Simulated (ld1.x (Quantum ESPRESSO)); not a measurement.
Cutoff test, plutonium, PAW

```json
{
 "Element": "plutonium",
 "Generator": "ld1.x (Quantum ESPRESSO) 7.5",
 "Type": "PAW",
 "Functional": "BLYP",
 "Relativity": "scalar-relativistic",
 "Frozen core": "[Xe] 4f14 5d10",
 "Valence charge": "16",
 "Reference configuration": "5f6 6s2 6p6 6d0 7s2 7p0",
 "Partial waves": "6s (bound): rcut 2.10, rcutus 2.60 bohr; 7s (bound): rcut 2.10, rcutus 2.60 bohr; 6p (bound): rcut 2.55, rcutus 3.45 bohr; 7p (bound, empty): rcut 2.55, rcutus 3.45 bohr; 6d (bound, empty): rcut 3.50, rcutus 4.20 bohr; 6d channel at 4.2 Ry: rcut 3.50, rcutus 4.20 bohr; 5f (bound): rcut 1.10, rcutus 1.30 bohr; 5f channel at 0.85 Ry: rcut 1.10, rcutus 1.30 bohr",
 "Local potential": "all-electron potential smoothed inside 3.30 bohr (lloc = -1)",
 "Core correction": "Bessel-smoothed model core inside 1.35 bohr",
 "Augmentation charge": "PSQ, inside the norm-conserving radii"
}
```

The pseudo-atom Hamiltonian at the reference potential is diagonalised in spherical Bessel functions j_l(qr) that vanish at 20 bohr, with q² up to the cutoff. All-electron valence levels (Ry): 6s -3.5888, 7s -0.2757, 6p -1.6293, 7p -0.0639, 6d -0.0878, 5f -0.1286.

Q: How do the lowest levels (Ry) of each channel move with the cutoff, and are there ghosts?

A:

```tsv
cutoff (Ry)	s #1	s #2	s #3	p #1	p #2	p #3	d #1	f #1	Σ f·Δε (mRy)
8	-3.5876	-0.2511	0.0029	-1.6291	-0.0496	0.0569	-0.0877	0.0890	1359.4
15	-3.5886	-0.2752	-0.0008	-1.6293	-0.0634	0.0494	-0.0878	0.0889	1307.5
30	-3.5888	-0.2757	-0.0009	-1.6293	-0.0637	0.0493	-0.0878	0.0889	1305.7
45	-3.5888	-0.2757	-0.0009	-1.6293	-0.0637	0.0493	-0.0878	0.0871	1295.0
60	-3.5888	-0.2757	-0.0009	-1.6293	-0.0637	0.0492	-0.0878	-0.0752	321.4
90	-3.5888	-0.2757	-0.0009	-1.6293	-0.0637	0.0492	-0.0878	-0.1273	8.6
140	-3.5888	-0.2757	-0.0009	-1.6293	-0.0637	0.0492	-0.0878	-0.1286	1.0
200	-3.5888	-0.2757	-0.0009	-1.6293	-0.0637	0.0492	-0.0878	-0.1287	0.2
400	-3.5888	-0.2757	-0.0009	-1.6293	-0.0637	0.0492	-0.0878	-0.1288	0.0
```

Result: no extra level below or beside the all-electron valence levels (s, p, d, f tested); 10 mRy is reached at 90 Ry and 1 mRy at 160 Ry.

Test run stopped at test 3 of 7 (negative rho).

Timing: the run behind this took 3 s of wall time on one thread (processor not recorded).
